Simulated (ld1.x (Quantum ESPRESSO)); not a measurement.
Scattering properties, PAW potential for At (Z = 85)

* Element: At
* Generator: ld1.x (Quantum ESPRESSO) 7.5
* Type: PAW
* Functional: PW91
* Relativity: scalar-relativistic
* Frozen core: [Xe] 4f14
* Valence charge: 17
* Reference configuration: 5d10 6s1.5 6p5.5
* Partial waves: 6s (bound): rcut 1.25, rcutus 1.75 bohr; 6s channel at -0.6 Ry: rcut 1.25, rcutus 1.75 bohr; 6p (bound): rcut 2.00, rcutus 2.55 bohr; 6p channel at 3.2 Ry: rcut 2.00, rcutus 2.55 bohr; 5d (bound): rcut 0.90, rcutus 1.00 bohr; 5d channel at 0.2 Ry: rcut 0.90, rcutus 1.00 bohr
* Local potential: all-electron potential smoothed inside 1.65 bohr (lloc = -1)
* Core correction: Bessel-smoothed model core inside 1.18 bohr
* Augmentation charge: PSQ, inside the norm-conserving radii

The phase is arctan(r·u′/u) with u = r·R(r), unwrapped; energies in Ry, scanned from -5 to 5 Ry. A pole is an energy at which the radial function vanishes at the test radius. The pseudo phase is shifted by a multiple of π to meet the all-electron one at the reference energy, and phase errors are pseudo minus all-electron; the curves can meet again beyond the range given. Levels narrower than the energy grid can be missing from the lists of poles. Where the grid stepped over a known ghost or core level, its pole and its step of π were put in at the level’s energy.

Task: For each channel, where are the poles, and over which energies does the pseudopotential scatter like the atom?

Result:

| channel | radius (bohr) | reference energy (Ry) | poles, all-electron | poles, pseudo | unbroken range about the reference energy with phases within 0.05 rad | phase error 1 Ry above the reference energy (rad) |
| --- | --- | --- | --- | --- | --- | --- |
| s | 2.76 | -1.46 | -0.86 | -4.47, -0.86 | above -4.5 | -0.000 |
| p | 2.76 | -0.52 | 0.81 | 0.80 | below 4.0 | -0.001 |
| d | 2.76 | -2.97 | -2.94, 3.34 | -2.94, 3.34 | the whole range | +0.000 |

Note: ghost state, extra bound levels that the all-electron valence spectrum of the same l lacks: s at -60.8 eV. A true bound ghost makes a file unfit for plane-wave use.

Phases in the s channel:

| E (Ry) | all-electron | pseudo |
| --- | --- | --- |
| -5.00 | 1.381 | 4.522 |
| -4.74 | 1.373 | 4.513 |
| -4.48 | 1.364 | 4.505 |
| -4.22 | 1.353 | 1.353 |
| -3.96 | 1.341 | 1.341 |
| -3.70 | 1.326 | 1.326 |
| -3.44 | 1.307 | 1.307 |
| -3.18 | 1.282 | 1.282 |
| -2.92 | 1.248 | 1.248 |
| -2.66 | 1.196 | 1.196 |
| -2.40 | 1.110 | 1.110 |
| -2.14 | 0.928 | 0.928 |
| -1.88 | 0.386 | 0.386 |
| -1.62 | -0.799 | -0.799 |
| -1.36 | -1.310 | -1.310 |
| -1.10 | -1.487 | -1.487 |
| -0.84 | -1.576 | -1.576 |
| -0.58 | -1.633 | -1.633 |
| -0.32 | -1.676 | -1.676 |
| -0.06 | -1.713 | -1.713 |
| 0.20 | -1.748 | -1.748 |
| 0.46 | -1.785 | -1.785 |
| 0.72 | -1.825 | -1.825 |
| 0.98 | -1.874 | -1.874 |
| 1.24 | -1.937 | -1.937 |
| 1.50 | -2.024 | -2.025 |
| 1.76 | -2.155 | -2.158 |
| 2.02 | -2.373 | -2.379 |
| 2.28 | -2.755 | -2.767 |
| 2.54 | -3.318 | -3.337 |
| 2.80 | -3.817 | -3.833 |
| 3.06 | -4.117 | -4.128 |
| 3.32 | -4.289 | -4.297 |
| 3.58 | -4.395 | -4.402 |
| 3.84 | -4.467 | -4.473 |
| 4.10 | -4.518 | -4.524 |
| 4.36 | -4.557 | -4.562 |
| 4.62 | -4.588 | -4.593 |
| 4.88 | -4.613 | -4.618 |

Timing: the run behind this took 2.8 s of wall time on one thread (processor not recorded).
